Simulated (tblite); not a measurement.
Calculated harmonic vibrations of the isolated species, GFN2-xTB (tblite), most abundant isotopes, no scaling. Against measured fundamentals such values can be off by several per cent, at times by over 20. Modes of hydrogen on phosphorus and silicon can be 10 to 20 % off. One conformer each. Thermal functions are those of the rigid rotor and harmonic oscillator, without mixing of conformers.

Problem. Order these by their zero-point energy, highest first (kcal/mol).
A. `CCn1cnnc1C(C)=O`
B. `CCP1(=O)CCOCC1`
C. `F[Si@H]1CS[C@H]1[C@@H](C#C)C`
D. `C=CCP1[C@H](C1)[SiH3]`
E. `C#C[C@@H]1CSC[C@@H](F)[SiH2]1`
F. `C[C@@H]1CCP[C@@H](C)C1`
G. `C=CCPC(C)(C)C`

Solution. F (128.0), G (124.4), B (115.5), A (93.8), D (85.7), C (81.5), E (80.1).

```csv
SMILES,atoms,mass (u),symmetry number,modes under 300 cm⁻¹,ZPE (kcal/mol),S translation (cal/(mol K)),S rotation,S vibration,S,Cp
C[C@@H]1CCP[C@@H](C)C1,23,130.09,1,6,128.0,43.1,30.4,43.7,117.2,61.6
C=CCPC(C)(C)C,23,130.09,1,10,124.4,43.1,30.9,59.5,133.5,65.0
CCP1(=O)CCOCC1,22,148.07,1,8,115.5,43.5,30.8,50.5,124.8,63.0
CCn1cnnc1C(C)=O,19,139.07,1,8,93.8,43.3,31.0,51.4,125.6,56.5
C=CCP1C[C@@H]1[SiH3],18,130.04,1,7,85.7,43.1,30.7,50.3,124.2,56.4
C#C[C@@H](C)[C@@H]1SC[Si@@H]1F,18,160.02,1,9,81.5,43.7,31.6,57.1,132.4,59.6
C#C[C@@H]1CSC[C@@H](F)[SiH2]1,18,160.02,1,8,80.1,43.7,31.6,51.9,127.2,59.8
```

Entropies and Cp are for 500 K and 1 bar.

Cost: 6 of the runs behind this (GFN2-xTB harmonic vibrations; inputs of 18 to 23 atoms) needed 0.98 to 1.4 s of wall time each (median 1.1 s), on one thread of Arm Neoverse N1 or Arm Neoverse V1. The hosts were shared with other jobs, which can slow a run.
